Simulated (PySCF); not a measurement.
Cl₂Pb (SMILES [Cl][Pb][Cl]), singlet, geometry from GFN2-xTB (such geometries of metal compounds can be far from the true shape) (core potentials on Pb); B3LYP/def2-SVP in PySCF.

This input is right and runs as meant.

Input for PySCF:
```python
from pyscf import gto, scf, dft

mol = gto.M(
    atom='''
Pb
Cl 1 2.481307
Cl 1 2.481307 2 100.788586
''',
    basis='def2-svp',
    ecp={'Pb': 'def2-svp'},
    verbose=4,
)

mf = dft.RKS(mol)
mf.xc = 'b3lyp'
mf.kernel()
mf.analyze()
```

It converges to -1113.18741 Eh.

Edit:
```diff
 mf.xc = 'b3lyp'
+mf.max_cycle = 4
 mf.kernel()
```

Problem. What happens when this is run?

Solution. max_cycle is too small for the SCF. The run doesn't converge: `SCF not converged.`.

Edit:
```diff
     ecp={'Pb': 'def2-svp'},
+    spin=1,
 )
```

Problem. What does the program do after this edit?

Solution. spin was given the multiplicity 2S+1, but PySCF reads 2S. The program stops before any SCF cycle: `RuntimeError: Electron number 56 and spin 1 are not consistent`.

Edit:
```diff
 mf = dft.RKS(mol)
-mf.xc = 'b3lyp'
+mf.xc = 'b33lyp'
 mf.kernel()
```

Problem. Predict the outcome of the edited job.

Solution. The functional is misspelt as b33lyp. The program stops before any SCF cycle: `KeyError: "LibXCFunctional: name 'B33LYP' not found."`.
